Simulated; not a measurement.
Reaction (ligand exchange at the Si–C bond): `C[Si](C)(O)Cl` + NH₃ → `C[Si](N)(O)Cl` + CH₄

Gas-phase electronic energies from the program, PBE0-D4/def2-TZVP geometries. CCSD(T)/CBS adds triple-zeta CCSD(T) − MP2 to the extrapolated MP2 energy (def2 sets, frozen cores). This one scheme is used for every species. Functionals use def2-TZVPP. One conformer a species, not always the lowest.

| species | r2SCAN energy (Eh) |
| --- | --- |
| `C[Si](C)(O)Cl` | -905.43169 |
| NH₃ | -56.54856 |
| `C[Si](N)(O)Cl` | -921.50526 |
| CH₄ | -40.50087 |

Task: Work out ΔE.

Result: ΔE = (-921.50526) + (-40.50087) − (-905.43169) − (-56.54856) = -0.02588 Eh = -0.70 eV. CCSD(T)/CBS gives -0.68 eV.

Largest T1 diagnostic among the species: 0.010.

From BLYP to BHLYP (50 % exact exchange), in def2-TZVPP and without D4, ΔE moves by −0.05 eV. In def2-TZVPP, CCSD(T) changes the Hartree–Fock value by +0.11 eV (the triples alone add +0.01 eV) and MP2 changes it by +0.10 eV. Leaving LDA and LC-ωPBE aside and taking each functional with its dispersion term where it has one, the values, not all of them listed here, spread over 0.11 eV, from BHLYP-D4 to PBE-D4. LDA lies −0.04 eV from PBE without D4.

Wall times of runs on species here (4 to 12 atoms): PBE-D4/def2-TZVPP single point (4 runs), 0.3 to 2.8 s each; CCSD(T)/def2-TZVPP single point (4 runs), 0.55 s to 3.1 min each. They ran on 2 to 4 threads of various AMD EPYC and Arm Neoverse processors (where recorded). Some hosts were shared, so the times are rough. The program was a development build.
